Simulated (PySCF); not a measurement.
BF₂H₃OSi. Atoms are numbered in the order given.

```xyz
8

B      0.0314     0.9748     0.0000
F      0.7308     2.0960     0.0000
F     -1.2964     1.0707     0.0000
O      0.6480    -0.2192     0.0000
Si     0.0144    -1.7817     0.0000
H     -0.8136    -1.9855     1.2211
H     -0.8136    -1.9855    -1.2211
H      1.1755    -2.7063     0.0000
```

The structure is a stationary point at r2SCAN-D4/def2-SVP. The values are those of a single conformer.

Computed with ωB97X/def2-TZVP run with PySCF.

ESP charges are fitted to the potential on shells at 1.4 to 2.0 van der Waals radii. Atomic charges (e):

```csv
atom,IAO,meta-Löwdin,Mulliken,ESP fit,Löwdin
B1,0.85,0.77,0.55,0.90,-1.09
F2,-0.33,-0.30,-0.22,-0.33,0.34
F3,-0.34,-0.31,-0.24,-0.33,0.33
O4,?,-0.62,-0.35,-0.48,0.26
Si5,?,0.78,0.35,0.41,0.28
H6,?,-0.11,-0.03,-0.06,-0.04
H7,?,-0.11,-0.03,-0.06,-0.04
H8,?,-0.10,-0.03,-0.05,-0.04
```

Question: Complete the blanks. (Estimate from the structure and the level; the computed values follow.)

Answer: 
- O4, IAO: -0.67
- Si5, IAO: 0.92
- H6, IAO: -0.15
- H7, IAO: -0.15
- H8, IAO: -0.13

Computed Mayer and Wiberg (Löwdin basis) orders of the bonds:
```csv
bond,Mayer,Wiberg
B1–F2,1.22,2.10
B1–F3,1.18,2.06
B1–O4,1.31,1.93
O4–Si5,1.01,1.35
Si5–H6,0.96,0.96
Si5–H7,0.96,0.96
Si5–H8,0.97,0.97
```
